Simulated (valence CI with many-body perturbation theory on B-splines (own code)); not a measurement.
# Rg LXXXIX: one-electron terms

Method: relativistic CI+MBPT: five valence electrons over a frozen Dirac-Fock core [Ar], a basis of 7 s, 7 p, 8 d, 6 f, 4 g, 1 h functions for each j, with the one-electron correlation potential Σ1, the two-electron term Σ2, the three-electron term Σ3, Breit, model QED; selected CI, second order for the rest (own B-spline code, finite nucleus).

No measured spectrum was set against this ion. As an estimate, large intervals hold to a few tenths of a per cent, small ones and those within an open d or f shell to about a per cent. The list stops below the first excitations out of the core. Only levels of the ground parity were solved; by the run's estimate the other parity begins above the list, which can be wrong where configurations are misplaced. The start configuration was taken from a lighter ion of the sequence.

These are the spectroscopic orbitals of the CI (the correlating ones are not listed), shaped by the core and the other valence electrons. h is the expectation value of the core's Dirac-Fock operator, without the valence repulsion; Σ1 is computed up to l = 3 at one energy for each symmetry, that of its lowest orbital but kept below the first core excitation, so for empty shells it is not the orbital's own correlation shift; Breit and QED include the response of the core.

```csv
Orbital,h (hartree),Σ1 (cm⁻¹),Breit (cm⁻¹),QED (cm⁻¹),⟨r⟩ (bohr)
4s1/2,-345.71,-10806,89379,67054,0.2059
5s1/2,-210.7,-3985,41672,32524,0.3387
6s1/2,-141.62,-1970,22323,17999,0.5057
4p1/2,-339.63,-12850,141173,16366,0.1993
5p1/2,-207.7,-4752,67418,7997,0.3335
6p1/2,-139.95,-2376,35678,4444,0.5019
4p3/2,-299.83,-9642,56477,16101,0.2283
5p3/2,-188.26,-3875,28466,8229,0.3696
6p3/2,-129.04,-1996,19338,4700,0.5456
3d3/2,-534.09,-25178,145046,-5394,0.09955
4d3/2,-292.23,-12730,55885,-840,0.2115
5d3/2,-184.55,-5092,27829,-228,0.3561
3d5/2,-515.32,-17134,77946,2825,0.1052
4d5/2,-284.68,-10833,30845,2086,0.2184
5d5/2,-180.74,-4196,15429,1204,0.3646
4f5/2,-278.38,-29484,11819,-2171,0.1906
5f5/2,-177.8,-11337,5318,-1030,0.3387
4f7/2,-275.42,-18998,3444,-452,0.1940
5f7/2,-176.24,-7420,1839,-155,0.3427
5g7/2,-174.57,,1112,-380,0.3029
5g9/2,-173.75,,144,71.8,0.3052
```

Among the shells of the start configuration 3d5, Σ1 is largest in size for 3d3/2, where it is 0.021 % of h.

Lowest root of each symmetry, sizes in configuration state functions:

| J | Parity | Roots | Reference | Variational | Second order | Change by selected CI (cm⁻¹) | Change by second order (cm⁻¹) |
| --- | --- | --- | --- | --- | --- | --- | --- |
| 3/2 | even | 1 | 67 | 20610 | 14817 | -26969 | -12 |
| 5/2 | even | 3 | 81 | 23417 | 66641 | -28346 | -15 |
| 7/2 | even | 1 | 72 | 22954 | 24654 | -25841 | -36 |
| 11/2 | even | 1 | 35 | 20268 | 15986 | -24923 | -11 |

Run time: the run behind this took 54 s of wall time on one thread of Arm Neoverse V1. The host was shared, so the time is rough.
